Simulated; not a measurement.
Reaction (formal exchange of groups at a B–Al bond): `C=N[BH][AlH][NH2]` + `C[SiH3]` → `C=NBC[SiH3]` + `[NH2][AlH2]`

Program: an electronic-structure code. Geometries: PBE0-D4/def2-TZVP. ΔE: electronic, gas phase. CCSD(T)/CBS adds triple-zeta CCSD(T) − MP2 to the extrapolated MP2 energy (def2 sets, frozen cores). This one scheme is used for every species. DFT in def2-TZVPP. One conformer a species, not always the lowest.

```tsv
level	ΔE (eV)
revPBE-D4	-0.08
B2PLYP	-0.19
BHLYP	-0.24
CAM-B3LYP	-0.22
CCSD(T)/def2-SVP	-0.26
MP2/def2-TZVPP	-0.28
HF/def2-QZVPP	-0.36
MP2/CBS(def2)	-0.27
```

**Question.** What does CCSD(T)/CBS give? (An estimate is asked.)

**Answer.** Computed: -0.21 eV. The listed levels differ from it by 0.13, 0.02, -0.03, -0.01, -0.05, -0.07, -0.15, -0.06 eV.

**Question.** What do rigid-rotor, harmonic-oscillator terms from PBE0-D4/def2-TZVP frequencies (298.15 K, 1 bar) make of the CCSD(T)/CBS value? (An estimate is asked.)

**Answer.** The calculation gave: ΔZPE = -0.07 eV, ΔH = -0.28 eV, ΔS = -8 J/(mol·K), ΔG = -0.26 eV. Modes under 50 cm⁻¹ make the entropy rough.

Largest T1 diagnostic among the species: 0.017.

At CCSD(T), def2-SVP lies −0.05 eV from the extrapolated value and def2-TZVPP −0.01 eV. Leaving LDA and LC-ωPBE aside and taking each functional with its dispersion term where it has one, the values, not all of them listed here, spread over 0.22 eV, from B97M-V to PBE-D4. LDA lies −0.05 eV from PBE without D4.

CCSD(T)/CBS has its own doubt, a few kJ/mol and more with outer-core shells, so smaller differences from it don't rank the levels.

Wall times of runs on species here (6 to 13 atoms): revPBE-D4/def2-TZVPP single point (4 runs), 0.65 to 2 s each; LC-wPBE/def2-TZVPP single point (4 runs), 0.75 to 2.5 s each; PBE0-D4/def2-TZVP relaxation (4 runs), 2.9 to 57 s each; PBE0-D4/def2-TZVP vibrational analysis (4 runs), 18 s to 2.7 min each. They ran on 2 to 4 threads of Arm Neoverse V2 (where recorded). Some hosts were shared with other jobs. The program was a development build.
